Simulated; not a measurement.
Si(F)2(NCO)(OH) (CHF₂NO₂Si), SMILES C(=O)=N[Si](F)(O)F.

Geometry: PBE-D3(BJ)/def2-SVP. The structure was generated by enumeration, and PubChem lists no compound with its InChIKey, so it may never have been made. The values are those of a single conformer.

Two levels are set side by side: PBE/def2-SVPD and CAM-B3LYP/def2-SVPD. Energy differences of separate SCF runs at the same geometry; the states with an electron removed or added have multiplicity 2 and 2. Differences are taken from unrounded values.

| quantity | CAM-B3LYP | PBE | PBE minus CAM-B3LYP |
|---|---|---|---|
| vertical ionisation energy (eV) | 12.17 | 11.43 | -0.75 |
| vertical singlet–triplet gap (eV) | 6.69 | 6.53 | -0.15 |
